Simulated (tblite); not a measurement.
Species: C₄H₁₀O₃S.
Z-matrix (Å and degrees, GFN2-xTB geometry), rows numbered from 1:
```
C 
C   1  1.5131
C   2  1.5169  1  112.62
C   2  1.5126  1  113.98  3   130.62
S   2  1.8267  1  106.63  3  -113.30
O   5  1.4350  2  111.24  1    51.65
O   5  1.4278  2  110.18  1  -175.46
O   5  1.6301  2  101.65  1   -60.77
H   1  1.0889  2  110.57  3   -59.36
H   1  1.0877  2  109.42  3    60.62
H   1  1.0874  2  110.43  3  -179.67
H   3  1.0887  2  110.94  1    65.37
H   3  1.0874  2  109.71  1  -174.00
H   3  1.0878  2  109.67  1   -55.19
H   4  1.0888  2  110.90  1   -67.83
H   4  1.0872  2  110.04  1    52.97
H   4  1.0873  2  109.27  1   171.68
H   8  0.9589  5  109.41  2   124.45
```

Level: GFN2-xTB in tblite, geometry and Hessian alike; calculated harmonic values, unscaled, isolated species. This tight-binding method is rough: wavenumbers can miss measured ones by several per cent, in bad cases by 10 to 20. One conformer, not necessarily the lowest.

Harmonic wavenumbers (cm⁻¹): 70.0, 151.2, 162.8, 181.7, 190.1, 203.6, 218.7, 278.2, 290.5, 294.8, 372.0, 394.0, 431.7, 454.7, 479.5, 624.0, 718.2, 847.6, 886.1, 970.3, 974.8, 975.7, 1027.9, 1031.9, 1118.0, 1199.1, 1263.9, 1269.0, 1275.2, 1395.6, 1396.8, 1416.9, 1461.6, 1476.4, 1480.5, 1482.0, 1483.5, 1499.5, 3017.7, 3018.8, 3023.3, 3038.1, 3042.1, 3043.4, 3045.3, 3048.3, 3051.2, 3604.0.

A = 2380, B = 1610, C = 1588 MHz; mass 138.035 u (most abundant isotopes); point group C1, symmetry number 1.

Task: What is the zero-point energy?

Result: ½Σν̃ = 31190 cm⁻¹ = 89.18 kcal/mol.

Task: Give the ideal-gas entropy at 298.15 K and 1 bar in the rigid-rotor, harmonic-oscillator model (classical rotation).

Result: Translation 40.70, rotation 28.36, vibration 28.62: S = 97.7 cal/(mol K).

Task: And Cp and H(298.15 K) − H(0)?

Result: Cp = 39.76 cal/(mol K), of which vibrations give 31.81 (their classical limit is 48 R = 95.4); H(298.15 K) − H(0) = 7.23 kcal/mol without the zero-point energy, 4.86 from vibrations.

Task: Blend soft modes into free rotors: weight 1/[1 + (100 cm⁻¹/ν̃)⁴] for the oscillator and the rest for a rotor with moment μB/(μ + B), μ = h/(8π²ν), B = 10⁻⁴⁴ kg m². What vibrational entropy results?

Result: 27.83 cal/(mol K) in place of 28.62, which changes −T·S at 298.15 K by +0.24 kcal/mol.

Task: Which modes carry the vibrational entropy at 298.15 K?

Result: 70.0 cm⁻¹: 4.15; 151.2 cm⁻¹: 2.66; 162.8 cm⁻¹: 2.52; 181.7 cm⁻¹: 2.31; 190.1 cm⁻¹: 2.23; 203.6 cm⁻¹: 2.10 cal/(mol K); the other 42 give 12.65 together.

Task: What must be added to the electronic energy to get the Gibbs energy at 298.15 K and 1 bar?

Result: ZPE + [H(298.15 K) − H(0)] − T·S = 89.18 + 7.23 − 29.12 = 67.29 kcal/mol.

Hindered rotation and anharmonicity are outside this model. Other conformers, if any are populated, would add a mixing term that is left out. The structure is chiral; the term R ln 2 for an equal mix with its mirror image is left out.

Run on an Arm Neoverse V1 with one thread, shared host. This covers the Hessian and the dipole derivatives.
